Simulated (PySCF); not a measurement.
C₄H₅ (SMILES [CH-]1[C@@H]2C[C@H]12), charge -1, singlet, at a GFN2-xTB geometry; MP2/3-21G in PySCF.

Starting point, a job that works:

Input for PySCF:
```python
from pyscf import gto, scf, mp

mol = gto.Mole()
mol.atom = '''
    C    -0.01348128    1.18155902    0.44895058
    C     0.00640291   -1.09047136    0.32460397
    C     0.75400431    0.06221722   -0.26521490
    C    -0.75049844    0.04972316   -0.27751056
    H    -0.01520664    2.09591209   -0.26903994
    H    -0.00145211   -1.21255464    1.40980063
    H     0.01870869   -2.05397794   -0.20208349
    H     1.39180994   -0.01229614   -1.15053042
    H    -1.37242485   -0.03525157   -1.17312134
'''
mol.basis = '3-21g'
mol.charge = -1
mol.verbose = 4
mol.build()

mf = scf.RHF(mol)
mf.kernel()

pt = mp.MP2(mf)
pt.kernel()
print('E(MP2) = %.10f' % pt.e_tot)
mf.analyze()
```

It converges to -153.62909 Eh.

Edit:
```diff
 mf = scf.RHF(mol)
-mf.kernel()
```

**Question.** Predict the outcome of the edited job.

**Answer.** The SCF wasn't run ahead of the correlated step. The program accepts it and gives the same energy as the correct input, -153.62909 Eh, so here the slip does no harm.

Edit:
```diff
-    H     0.01870869   -2.05397794   -0.20208349
+Hh     0.01870869   -2.05397794   -0.20208349
```

**Question.** What does the program do after this edit?

**Answer.** The element symbol of atom 7 was typed as Hh. The program stops before any SCF cycle: `RuntimeError: Unsupported atom symbol HH`.

Edit:
```diff
 mol.charge = -1
+mol.spin = 2
 mol.build()
-mf = scf.RHF(mol)
+mf = scf.UHF(mol)
 mf.kernel()
```

**Question.** Predict the outcome of the edited job.

**Answer.** The spin was typed as 2, another state of the same parity. The run ends without an error, but with the wrong result: -153.46307 Eh against -153.62909 Eh for the correct input (104.2 kcal/mol). Signs: electrons (alpha, beta) 16, 14 in place of 15, 15; <S^2> 2.04 in place of 0.00; MP2 correlation energy -0.3474 Eh in place of -0.3633 Eh.

Edit:
```diff
+H     0.01870869   -2.05397794   -0.20208349
```

**Question.** What does the program do after this edit?

**Answer.** The line of atom 7 was pasted twice. The program stops before any SCF cycle: `RuntimeError: Electron number 31 and spin 0 are not consistent`.
